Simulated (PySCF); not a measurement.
**29Si chemical shifts**

PySCF 2.14.0 with density-fitted response routines calculation with GFN2-xTB geometry and shieldings: GIAO PBE0/pcSseg-1; no solvent model, one averaged value for each set of equivalent atoms, one conformer, relativity neglected.

Shieldings were converted by a linear fit to measured shifts: 29Si: δ = 279.94 − 0.822σ (rms 8.9 ppm, 72 shifts, 25.8 ppm with the 6 outliers that the fit left out vs TMS, solution or neat liquid). A few per cent of atoms miss by over 2 rms, more outside the fitted compound classes.

**Question.** Give the 29Si shifts of `CN[SiH2]C([SiH3])[SiH3]`, `CN[SiH2][SiH2]C[SiH3]`, `CS[SiH2]c1cccs1`, `COC[SiH2][SiH2]C#N`, `CCC(=O)CO[SiH2][SiH3]`, `C#CCN[Si@H](F)C(F)(F)F`, `O=CN[C@]1([SiH3])C[SiH2]1`, `CCO[Si@@H]([SiH3])C#N`, `C#CC[SiH2]N[SiH2]C(F)(F)F`.

**Answer.** 
```csv
compound,environment,δ (ppm)
[CH3:1][NH:2][SiH2:3][CH:4]([SiH3:5])[SiH3:6],"Si3: silicon bonded to C, N, 2 H",-30.7
[CH3:1][NH:2][SiH2:3][CH:4]([SiH3:5])[SiH3:6],"Si5/6: silicon bonded to C, 3 H (×2)",-66.5
[CH3:1][NH:2][SiH2:3][SiH2:4][CH2:5][SiH3:6],"Si3: silicon bonded to N, Si, 2 H",-49.9
[CH3:1][NH:2][SiH2:3][SiH2:4][CH2:5][SiH3:6],"Si6: silicon bonded to C, 3 H",-66.5
[CH3:1][NH:2][SiH2:3][SiH2:4][CH2:5][SiH3:6],"Si4: silicon bonded to C, Si, 2 H",-70.1
CS[SiH2]c1cccs1,"silicon bonded to C, S, 2 H",-35.2
[CH3:1][O:2][CH2:3][SiH2:4][SiH2:5][C:6]#[N:7],"Si4: silicon bonded to C, Si, 2 H",-61.2
[CH3:1][O:2][CH2:3][SiH2:4][SiH2:5][C:6]#[N:7],"Si5: silicon bonded to C, Si, 2 H",-90.0
[CH3:1][CH2:2][C:3](=[O:4])[CH2:5][O:6][SiH2:7][SiH3:8],"Si7: silicon bonded to O, Si, 2 H",-30.9
[CH3:1][CH2:2][C:3](=[O:4])[CH2:5][O:6][SiH2:7][SiH3:8],"Si8: silicon bonded to Si, 3 H",-107.9
C#CCN[Si@H](F)C(F)(F)F,"silicon bonded to C, F, N, H",-30.3
[O:1]=[CH:2][NH:3][C@:4]1([SiH3:5])[CH2:6][SiH2:7]1,"Si5: silicon bonded to C, 3 H",-73.1
[O:1]=[CH:2][NH:3][C@:4]1([SiH3:5])[CH2:6][SiH2:7]1,"Si7: silicon bonded to 2 C, 2 H, in a 3-membered ring",-121.5
[CH3:1][CH2:2][O:3][Si@@H:4]([SiH3:5])[C:6]#[N:7],"Si4: silicon bonded to C, O, Si, H",-41.9
[CH3:1][CH2:2][O:3][Si@@H:4]([SiH3:5])[C:6]#[N:7],"Si5: silicon bonded to Si, 3 H",-102.0
[CH:1]#[C:2][CH2:3][SiH2:4][NH:5][SiH2:6][C:7]([F:8])([F:9])[F:10],"Si4: silicon bonded to C, N, 2 H",-32.3
[CH:1]#[C:2][CH2:3][SiH2:4][NH:5][SiH2:6][C:7]([F:8])([F:9])[F:10],"Si6: silicon bonded to C, N, 2 H",-41.6
```

Timing: 9 timed runs behind this (PBE0/pcSseg-1 NMR shielding; inputs of 15 to 20 atoms) took 26 s to 2.4 min of wall time each (median 59 s), on one thread of various Arm Neoverse and Intel Xeon processors (where recorded). Some hosts were shared with other jobs, which can slow a run.
